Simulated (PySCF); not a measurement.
Geometry:
| atom | x (Å) | y (Å) | z (Å) |
| --- | --- | --- | --- |
| In1 | -0.706 | -0.172 | 1.371 |
| C2 | -2.454 | -1.405 | 1.034 |
| C3 | 0.102 | 0.748 | 3.157 |
| Sb4 | -1.152 | 2.309 | -0.458 |
| In5 | 0.592 | 0.096 | -1.427 |
| C6 | -0.647 | -1.115 | -2.725 |
| C7 | 2.368 | 1.276 | -1.801 |
| Sb8 | 1.649 | -1.882 | 0.730 |
| H9 | -2.584 | -1.606 | -0.039 |
| H10 | -3.351 | -0.889 | 1.407 |
| H11 | -2.352 | -2.364 | 1.563 |
| H12 | 1.022 | 1.297 | 2.914 |
| H13 | 0.327 | -0.018 | 3.914 |
| H14 | -0.635 | 1.452 | 3.570 |
| H15 | -0.207 | 3.001 | 0.792 |
| H16 | -2.381 | 1.835 | 0.647 |
| H17 | -1.131 | -0.486 | -3.487 |
| H18 | -1.425 | -1.631 | -2.145 |
| H19 | -0.028 | -1.870 | -3.232 |
| H20 | 3.173 | 0.628 | -2.176 |
| H21 | 2.163 | 2.057 | -2.547 |
| H22 | 2.704 | 1.751 | -0.868 |
| H23 | 1.866 | -2.264 | -0.933 |
| H24 | 2.929 | -0.746 | 0.700 |

Geometry: PBE0-D3(BJ)/def2-SVP; GIAO shifts from PySCF 2.14.0 with density-fitted response routines, gas phase, scalar relativity only through the core potential, averaged over equivalent atoms.

At B3LYP/pcSseg-1 (def2-TZVP on In, def2-TZVP on Sb) (348 basis functions):
```json
{"atoms": "C2/C3/C6/C7", "δ (ppm)": "-1.6"}
{"atoms": "H15/H16/H23/H24", "δ (ppm)": "2.18"}
{"atoms": "H9/H10/H11/H12/H13/H14/H17/H18/H19/H20/H21/H22", "δ (ppm)": "0.23"}
```

Referencing at the same level of theory: 13C (σ = 179.24 ppm) and 1H (σ = 31.38 ppm) vs TMS.

Estimate the result of repeating the calculation with PBE0/pcSseg-1 (def2-TZVP on In, def2-TZVP on Sb).

## Answers


| atoms | δ at PBE0/pcSseg-1 (def2-TZVP on In, def2-TZVP on Sb) | change |
| --- | --- | --- |
| C2/C3/C6/C7 | -2.8 | -1.2 |
| H15/H16/H23/H24 | 2.31 | +0.13 |
| H9/H10/H11/H12/H13/H14/H17/H18/H19/H20/H21/H22 | 0.18 | -0.05 |

Shifts are taken against calculated references (same method and geometry level): 13C (σ = 184.41 ppm), 1H (σ = 31.27 ppm) vs TMS.

The largest change is at C2/C3/C6/C7 (carbon bonded to In, 3 H). Cost: 348 basis functions.

In, Sb is described by an effective core potential, so it has no shielding of its own here; spin–orbit effects on the atoms bonded to it, which can be large, are absent, and the values of these neighbours are rough.

Timing: of two timed runs behind this (inputs of 24 atoms), the shorter took 94 s of wall time and the longer 2.1 min, on 2 threads of Intel Xeon 6975P-C. The hosts were shared, so the times are rough.
